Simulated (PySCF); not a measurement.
Unknown compound

The spectra below were simulated for a compound C₅H₁₀ClNSi₂.

¹H NMR (600 MHz, computed): δ 6.38 (m, 1H), 5.94 (m, 1H), 5.68 (m, 1H), 4.29 (d, 3H), 4.18 (s, 3H), 3.74 (q, 1H).

¹³C{¹H} NMR (computed): δ 142.5, 124.8, 123.4, 51.4, 32.9.

- GFN2-xTB structure
- shielding tensors at PBE0/pcSseg-1 (GIAO)
- run in PySCF
- equivalent nuclei averaged, one computed conformer, no relativistic terms, no solvent model

Shifts are taken against calculated references (same method and geometry level): ¹H, ¹³C against TMS.

Q: Choose the structure that fits.
A. N#C[Si@@H]1CC[C@@H](Cl)[SiH2]C1
B. C=C(C#N)[SiH2][Si](C)(C)Cl
C. N#C[C@@H]1[C@H](Cl)C[C@@H]1[SiH2][SiH3]
D. C=C[C@@]([SiH3])(C#N)[C@H]([SiH3])Cl
E. N#C[C@@H]1[C@@H](Cl)C[C@H]1[SiH2][SiH3]
F. CN[Si@H]1C=C[SiH2]C=C1Cl

A: D. 

The formula gives 3 degrees of unsaturation (no ring in the answer). 5 carbon signals for 5 carbons: no two carbons are equivalent. Carbon types of the structure: 2 × C, 2 × CH, 1 × CH2, leaving 6 H on heteroatoms. δC 142.5: alkene CH; an sp2 carbon of a C=C bond. δC 124.8: nitrile carbon; typical of a nitrile. δC 123.4: terminal =CH2 carbon; an sp2 carbon of a C=C bond. δC 51.4: sp3 CH bonded to Cl and Si; deshielded by the electronegative neighbour. δH 6.38: hydrogen on an alkene CH; olefinic region.

The others: N#C[C@@H]1[C@@H](Cl)C[C@H]1[SiH2][SiH3] would give 8 signals for carbon-bound and other non-exchanging H, not 6; C=C(C#N)[SiH2][Si](C)(C)Cl would give 4 carbon signals, not 5; CN[Si@H]1C=C[SiH2]C=C1Cl would give 7 signals for carbon-bound and other non-exchanging H, not 6; N#C[Si@@H]1CC[C@@H](Cl)[SiH2]C1 would give 10 signals for carbon-bound and other non-exchanging H, not 6; N#C[C@@H]1[C@H](Cl)C[C@@H]1[SiH2][SiH3] would give 8 signals for carbon-bound and other non-exchanging H, not 6.

Carbons that carry Cl, above all several Cl atoms, come out too deshielded, partly because spin–orbit coupling is missing. Shifts are as computed. Against solution values, carbons near 30 ppm lie about +3 ppm off and those near 130 ppm about +5 ppm; carbons on Cl a further +6 ppm. Of 1309 compounds with measured shifts, 239 miss one by over three times the rms of a fit or turn the order of signals round; such compounds aren't used in these exercises. Multiplicities follow the n + 1 count of equivalent neighbours, as no J values were calculated; m marks all less simple cases, F and P coupling included.

Cost: 6 timed runs behind this (PBE0/pcSseg-1 NMR shielding; inputs of 19 atoms) needed 55 s to 1.9 min of wall time each (median 81 s), on one thread of Arm Neoverse N1 or Arm Neoverse V1. The hosts were shared with other jobs.
